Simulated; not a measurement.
Q: Species: Pa36+. Configuration: [Kr] 4d10 4f9. Method: scalar-relativistic Kohn-Sham, PBEsol, spin-polarised, spherical densities, finite nucleus; open shells are filled with parallel spins first (spin-orbit coupling, left out, can overturn this in heavy ions); Fermi nuclear charge, rms radius 5.6995 fm; computed with a radial shooting solver on a logarithmic mesh with Libxc functionals. Some entries of the table are withheld. Estimate them.

| orbital | occ. | eigenvalue (eV) | <r^2> (bohr^2) |
|---|---|---|---|
| 1s down | 1 | -114143.2 | 0.0002702 |
| 1s up | 1 | -114143.1 | 0.0002702 |
| 2s up | 1 | -22295.14 | 0.004041 |
| 2s down | 1 | -22294.81 | 0.004041 |
| 2p up | 3 | -18819.57 | 0.003589 |
| 2p down | 3 | -18819.28 | 0.003589 |
| 3s up | 1 | -6545.672 | 0.02576 |
| 3s down | 1 | -6538.703 | 0.02573 |
| 3p up | 3 | -5575.877 | 0.02744 |
| 3p down | 3 | -5568.551 | 0.02740 |
| 3d up | 5 | -4721.208 | 0.02278 |
| 3d down | 5 | -4715.501 | 0.02273 |
| 4s up | 1 | -2519.549 | 0.1135 |
| 4s down | 1 | -2509.617 | 0.1137 |
| 4p up | 3 | -2189.854 | 0.1291 |
| 4p down | 3 | -2180.591 | 0.1294 |
| 4d up | 5 | -1859.270 | 0.1352 |
| 4d down | 5 | -1850.091 | 0.1357 |
| 4f up | 7 | -1521.142 | 0.1222 |
| 4f down | 2 | -1510.561 | 0.1229 |
| 5s up | 0 | -1290.324 | (1) |
| 5s down | 0 | -1285.703 | (2) |
| 5p up | 0 | -1159.196 | (3) |
| 5p down | 0 | -1155.160 | (4) |

A: 
(1) 5s up <r^2> (bohr^2): 0.3835
(2) 5s down <r^2> (bohr^2): 0.3853
(3) 5p up <r^2> (bohr^2): 0.4390
(4) 5p down <r^2> (bohr^2): 0.4411

Time and hardware: the run behind this took 0.2 s (wall time) on one thread (processor not recorded).
